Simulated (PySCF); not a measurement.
**Spin states of AtF**

Unrestricted PBE0; PySCF, scalar-relativistic core potentials, basis sets At def2-SVPD with ECP60, F def2-SVPD. Outer shells of the fragments: At 5d10 6s2 6p5; F 2s2 2p5.

Followed along the bond (rough minima from three points):

| 2Ms+1 | unpaired | ⟨S²⟩ at the start | R at minimum (Å) | Te (eV) |
| --- | --- | --- | --- | --- |
| 1 | none | 0.00 | 2.05 | 0.00 |
| 3 | σ ↑, π ↑ | 2.00 | none in the scan | ≤ 1.31 |

Solutions found at the starting distance of 2.040 Å, counted from the lowest of them; the search is not exhaustive and high or unbound solutions are not listed, so other states can lie among these:

```csv
2Ms+1,unpaired,term,E (eV),⟨S²⟩,⟨Lz²⟩,μ (D)
1,none,¹Σ⁺,0.00,0.00,0.00,-2.71
3,"σ ↑, π ↑",³Π,1.64,2.00,1.00,-2.49
1,"σ ↓, π ↑",mixed,1.94,1.00,1.00,-2.38
3,π ↑↑,³Σ⁻,4.43,2.01,0.00,-2.10
3,σ ↑↑,³Σ⁺,5.97,2.00,0.00,1.35
3,π ↑↑,mixed,7.89,2.00,2.00,-0.42
```

A term symbol is given only where ⟨S²⟩ and ⟨Lz²⟩ are close to those of a pure state; real π, δ and φ orbitals otherwise mix terms. A positive dipole means At(−)F(+).

These are scalar-relativistic numbers at best; spin–orbit coupling would shift them, the dissociation energy most. Counting both spins, an empty level lies below a filled one in some of these solutions, because spin and occupation are held.

Timing: the PySCF run behind this (2 atoms in its input) took 6.9 s of wall time on one thread (processor not recorded).
